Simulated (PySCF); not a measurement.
Compound: C5H11O2PS.
Bonds: O1–P2 (double), P2–C3, C3–O4, P2–C5, C5–C6, C6–S7, S7–C8, C8–C9, P2–C9. Hydrogens: H10, H11 on C3; H12 on O4; H13, H14 on C5; H15, H16 on C6; H17, H18 on C8; H19, H20 on C9.

The same species was optimised twice, with GFN2-xTB and with PBE0-D3(BJ)/def2-SVP (PySCF), and the same property calculations (PySCF, gas phase) were run on both structures.

```tsv
coordinate	GFN2-xTB	PBE0-D3(BJ)/def2-SVP	change
O1=P2 (Å)	1.470	1.509	+0.039
P2–C5 (Å)	1.841	1.818	-0.023
P2–C3 (Å)	1.855	1.835	-0.020
P2–C9 (Å)	1.839	1.821	-0.018
C5–C6 (Å)	1.519	1.528	+0.009
C8–C9 (Å)	1.518	1.525	+0.007
C3–O4 (Å)	1.398	1.394	-0.004
S7–C8 (Å)	1.820	1.818	-0.002
C6–S7 (Å)	1.819	1.817	-0.002
O1–P2–C3 (°)	110.7	107.4	-3.3
C3–P2–C5 (°)	108.2	110.4	+2.2
P2–C9–C8 (°)	107.3	109.5	+2.2
C3–P2–C9 (°)	106.5	108.6	+2.1
C5–C6–S7 (°)	111.7	113.8	+2.1
P2–C5–C6 (°)	107.3	109.4	+2.1
S7–C8–C9 (°)	111.4	113.2	+1.8
P2–C3–O4 (°)	106.7	106.1	-0.6
O1–P2–C3–O4 (°)	-49	-38	+11
```

Rotational constants: A = 2407, B = 785.7, C = 713.6 MHz (GFN2-xTB) against A = 2499, B = 766.6, C = 698.6 MHz (PBE0-D3(BJ)/def2-SVP). Point groups within 0.08 Å: C1 and C1.

On the GFN2-xTB structure: HOMO (eV) -6.70 [PBE0/pcSseg-1]; LUMO (eV) 0.86 [PBE0/pcSseg-1]; dipole (D) 2.30 [PBE0/pcSseg-1]; GIAO shielding of O1 (ppm) 269.2 [PBE0/pcSseg-1]; GIAO shielding of P2 (ppm) 308.7 [PBE0/pcSseg-1]; GIAO shielding of C3 (ppm) 120.4 [PBE0/pcSseg-1]; GIAO shielding of O4 (ppm) 341.2 [PBE0/pcSseg-1]; GIAO shielding of C5/C9 (mean) (ppm) 152.9 [PBE0/pcSseg-1]; GIAO shielding of C6/C8 (mean) (ppm) 155.8 [PBE0/pcSseg-1]; GIAO shielding of S7 (ppm) 475.8 [PBE0/pcSseg-1].

Q: What do these properties become on the PBE0-D3(BJ)/def2-SVP structure?

A: 
| property | level | on GFN2-xTB | on PBE0-D3(BJ)/def2-SVP | change |
| --- | --- | --- | --- | --- |
| HOMO (eV) | PBE0/pcSseg-1 | -6.70 | -6.81 | -0.11 |
| LUMO (eV) | PBE0/pcSseg-1 | 0.86 | 0.76 | -0.10 |
| dipole (D) | PBE0/pcSseg-1 | 2.30 | 2.97 | +0.67 |
| energy, GFN2-xTB geometry as zero (kcal/mol) | PBE0/pcSseg-1 | 0.0 | -2.3 | -2.3 |
| GIAO shielding of O1 (ppm) | PBE0/pcSseg-1 | 269.2 | 264.8 | -4.4 |
| GIAO shielding of P2 (ppm) | PBE0/pcSseg-1 | 308.7 | 300.8 | -7.9 |
| GIAO shielding of C3 (ppm) | PBE0/pcSseg-1 | 120.4 | 123.7 | +3.3 |
| GIAO shielding of O4 (ppm) | PBE0/pcSseg-1 | 341.2 | 339.4 | -1.8 |
| GIAO shielding of C5/C9 (mean) (ppm) | PBE0/pcSseg-1 | 152.9 | 153.9 | +1.0 |
| GIAO shielding of C6/C8 (mean) (ppm) | PBE0/pcSseg-1 | 155.8 | 155.5 | -0.3 |
| GIAO shielding of S7 (ppm) | PBE0/pcSseg-1 | 475.8 | 493.4 | +17.6 |

The heavy atoms differ by 0.094 Å rms after alignment. Among bonds between heavy atoms O1=P2 changes most (+0.039 Å). Changes are differences of the printed values. Neither structure is proved a minimum here.

Wall-clock times with 20 atoms in the input: PBE0/pcSseg-1 NMR shielding (2 runs), 82 to 95 s each; PBE0-D3(BJ)/def2-SVP geometry optimisation, 5.6 min. They ran on one thread of Arm Neoverse N1 (where recorded). This isn't a like-for-like benchmark. Some hosts were shared, so the times are rough.
